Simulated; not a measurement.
Born–Oppenheimer molecular dynamics of CH$_{7}$BClN (11 atoms, charge 0, multiplicity 1). It starts at the highest image of a converged band. Of that band: The profile has 2 maxima (images 3, 6) with wells between them (image 5): this band takes more than one step, which may be the mechanism or a detour left from its start path. A structure lower than the first end lies on the path between it and the top, so the climb from that side starts below the end, which may itself be a saddle point or a shallow side well. Neighbouring images differ by up to 1.4 eV, so the band resolves the path poorly. A vibrational analysis at the climbing image gives one clearly imaginary mode, 647i cm⁻¹: a first-order saddle point.

Theory: RKS PBE-D4/6-31G*.

```yaml
ensemble: NVE (velocity Verlet)
time_step: 0.5 fs
steps_asked: 200
starting_velocities_drawn_for: 100 K
seed: 4512
```

First frame:

```xyz
11
Properties=species:S:1:pos:R:3
B -0.073 0.401 -0.173
Cl -0.074 0.021 2.065
C 1.358 -0.009 -0.681
H 1.459 -1.109 -0.673
H 1.525 0.337 -1.717
H 2.163 0.393 -0.047
N -1.315 0.074 -0.785
H -1.373 -0.827 -1.258
H -2.197 0.310 -0.333
H -0.110 1.735 0.101
H -0.152 1.326 0.938
```

Q: What does the run give?

A: The run went to its last step.

```
steps done                                               : 200
time covered                                             : 100 fs
mean temperature over the second half                    : 708 K
spread of the potential energy over the second half      : 2.8 meV per atom
mean potential energy of the second half above the start : -64.3 meV per atom
```

The conserved energy stayed within 0.06 meV per atom of its start (net change 0.03 meV per atom), so the integration is sound. The kinetic energy rose, since the run started high on the potential surface and went downhill. It ends in pieces (CH6BN + ClH), so much of that is their flight and rotation, not heat. A run of 0.1 ps of so small a system gives no equilibrium averages. The orbitals stay closed-shell, which can raise the energy where a bond breaks towards radicals; this wasn't checked here.

Q: What happens to the structure?

A: Between its relaxed ends the band would form B1–H10, Cl2–H11 and break B1–Cl2, H10–H11. These pairs go: B1–H10 1.36 → 1.19 Å, Cl2–H11 1.73 → 1.31 Å, B1–Cl2 2.27 → 4.62 Å, H10–H11 0.93 → 4.54 Å. In the last frame they stand as after the step (other bonds may differ from the relaxed reactants and products). It ends as CH6BN + ClH. Pairs count as bonded within 1.25 times the sum of covalent radii (0.12 Å more for H–H). The details hang on the random start.

Q: How do temperature and energy run in time?

A: 
```json
{"time (fs)": "0.0", "T (K)": "100", "potential energy less start (eV)": "0.000", "conserved less start (meV/atom)": "0.00"}
{"time (fs)": "5.0", "T (K)": "54", "potential energy less start (eV)": "0.054", "conserved less start (meV/atom)": "0.02"}
{"time (fs)": "10.0", "T (K)": "58", "potential energy less start (eV)": "0.049", "conserved less start (meV/atom)": "0.02"}
{"time (fs)": "15.0", "T (K)": "62", "potential energy less start (eV)": "0.045", "conserved less start (meV/atom)": "0.02"}
{"time (fs)": "20.0", "T (K)": "116", "potential energy less start (eV)": "-0.019", "conserved less start (meV/atom)": "0.04"}
{"time (fs)": "25.0", "T (K)": "236", "potential energy less start (eV)": "-0.158", "conserved less start (meV/atom)": "0.04"}
{"time (fs)": "30.0", "T (K)": "379", "potential energy less start (eV)": "-0.325", "conserved less start (meV/atom)": "0.04"}
{"time (fs)": "35.0", "T (K)": "530", "potential energy less start (eV)": "-0.499", "conserved less start (meV/atom)": "0.03"}
{"time (fs)": "40.0", "T (K)": "586", "potential energy less start (eV)": "-0.565", "conserved less start (meV/atom)": "0.05"}
{"time (fs)": "45.0", "T (K)": "677", "potential energy less start (eV)": "-0.671", "conserved less start (meV/atom)": "0.03"}
{"time (fs)": "50.0", "T (K)": "689", "potential energy less start (eV)": "-0.685", "conserved less start (meV/atom)": "0.04"}
{"time (fs)": "55.0", "T (K)": "710", "potential energy less start (eV)": "-0.709", "conserved less start (meV/atom)": "0.03"}
{"time (fs)": "60.0", "T (K)": "718", "potential energy less start (eV)": "-0.719", "conserved less start (meV/atom)": "0.03"}
{"time (fs)": "65.0", "T (K)": "707", "potential energy less start (eV)": "-0.705", "conserved less start (meV/atom)": "0.03"}
{"time (fs)": "70.0", "T (K)": "695", "potential energy less start (eV)": "-0.692", "conserved less start (meV/atom)": "0.02"}
{"time (fs)": "75.0", "T (K)": "666", "potential energy less start (eV)": "-0.658", "conserved less start (meV/atom)": "0.03"}
{"time (fs)": "80.0", "T (K)": "699", "potential energy less start (eV)": "-0.697", "conserved less start (meV/atom)": "0.02"}
{"time (fs)": "85.0", "T (K)": "685", "potential energy less start (eV)": "-0.680", "conserved less start (meV/atom)": "0.04"}
{"time (fs)": "90.0", "T (K)": "736", "potential energy less start (eV)": "-0.739", "conserved less start (meV/atom)": "0.02"}
{"time (fs)": "95.0", "T (K)": "756", "potential energy less start (eV)": "-0.763", "conserved less start (meV/atom)": "0.03"}
{"time (fs)": "100.0", "T (K)": "748", "potential energy less start (eV)": "-0.754", "conserved less start (meV/atom)": "0.03"}
```

Time of the run: 7.6 min on 1 thread of Arm Neoverse V2, on a shared host, peak memory 0.12 GiB.
